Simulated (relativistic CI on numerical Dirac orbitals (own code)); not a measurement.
What each ingredient does to the levels of Ts4+

Base calculation: Dirac-Coulomb-Breit CI, KLI orbitals optimised for each configuration, a model potential for QED, valence Slater integrals scaled by 0.85, P86 correlation energy added to each configuration.

Configuration list (outside the closed core [Rn] 5f14): 6d¹⁰7s²7p, 6d¹⁰7s²7d, 6d¹⁰7s7p², 6d¹⁰7s²8s, 6d¹⁰7s²7f, 6d¹⁰7s²6f, 6d¹⁰7p³, 6d¹⁰7s²8p, 6d¹⁰7s7p7d, 6d¹⁰7s²9s, 6d¹⁰7s²8d, 6d⁹7s²7p6f, 6d⁹7s²7p², 6d¹⁰7s²9p, 6d¹⁰7s7p7f, 6d¹⁰7s²5g, 6d¹⁰7s²10s, 6d¹⁰7s²9d, 6d¹⁰7s²8f, 6d¹⁰7s7p8s, 6d¹⁰7s7p6f, 6d¹⁰7s7p8p, 6d¹⁰7s6f7d, 6d¹⁰7s7d², 6d¹⁰7p²6f, 6d¹⁰7s6f², 6d⁹7s²7p7d, 6d¹⁰7p6f², 6d¹⁰6f²7d, 6d¹⁰6f²8s, 6d¹⁰6f²7f, 6d¹⁰6f³, 6d¹⁰6f²8p, 6d¹⁰7p7d², 6d¹⁰7d³, 6d¹⁰7d²8s, 6d¹⁰7d²7f, 6d¹⁰6f7d², 6d¹⁰7d²8p, 6d¹⁰7p7f², 6d¹⁰7d7f², 6d¹⁰7f²8s, 6d¹⁰7f³, 6d¹⁰6f7f², 6d¹⁰7f²8p, 6d¹⁰7p5g², 6d¹⁰5g²7d, 6d¹⁰5g²8s, 6d¹⁰5g²7f, 6d¹⁰5g²6f, 6d¹⁰5g²8p. Double excitations out of closed p, d and f shells are left out; levels of such configurations are missing from the list, as are those of other unlisted configurations, and high levels can miss mixing partners. These lack a partner that the ground configuration has and come out too high: 6d⁹7s²7p6f, 6d⁹7s²7p², 6d⁹7s²7p7d, 6d¹⁰7s²9s, 6d¹⁰7s²8d.

The lowest level and the first level of each name with at least 55 % of one term (blank where a level has no safe partner in the second run):

```tsv
Level	Base (cm⁻¹)	Shift (cm⁻¹)
6d¹⁰7s²7p ²P°1/2	0	0
6d¹⁰7s²7p ²P°3/2	95130	+390
6d¹⁰7s7p² ⁴P1/2	105800	+1458
6d¹⁰7s7p² ⁴P3/2	184641	+2303
6d¹⁰7s²8s ²S1/2	196285	+174
6d¹⁰7s7p² ²P1/2	207609	-219
6d¹⁰7s²7d ²D5/2	216546	+147
6d¹⁰7s²6f ²F°5/2	219546	+489
6d¹⁰7s²6f ²F°7/2	219761	+473
6d¹⁰7s²8p ²P°1/2	231010	+49
6d⁹7s²7p² ²G9/2	252192	+832
6d⁹7s²7p² ²F7/2	257969	+136
6d¹⁰7s²8p ²P°3/2	258295	-138
6d¹⁰7s7p8s ⁴P°1/2	290057	+1359
6d⁹7s²7p² ⁴D1/2	290549	+1699
6d¹⁰7s²9s ²S1/2	294726	-149
6d¹⁰7s7p7d ⁴F°3/2	297032	+1762
6d⁹7s²7p² ²G7/2	298189	+1028
6d¹⁰7s²8d ²D3/2	300154	-98
6d¹⁰7s7p8s ⁴P°3/2	300810	+426
6d¹⁰7s²8d ²D5/2	302202	+215
6d¹⁰7s²7f ²F°5/2	304152	-27
```

At this charge configurations can still be misplaced by up to about 7 % of their energy. Levels and lines within the n = 5 or 6 shells can be off by up to 10 % or somewhat more, and those that change n by about 2 %, since core polarisation is missing.

**Question.** One thing was changed in a second run, which moved the levels as shown. Which?
A. QED terms removed
B. Breit term removed
C. configuration mixing switched off
D. non-relativistic limit
E. valence Slater integrals scaled by 0.75
F. Slater integrals left unscaled

**Answer.** E. Valence Slater integrals scaled by 0.75. Scaling acts on the splittings between terms and on the mixing, and leaves the fine structure of pure LS terms nearly alone; in jj coupling it moves the levels of one term differently.

LS names give the leading component of a level, which can be under half, so a name can repeat, a term be missing and a line seem to break the LS rules.

Timing: two timed runs behind this needed 8.7 s of wall time each, on one thread of Arm Neoverse V2. The hosts were shared with other jobs, which can slow a run.
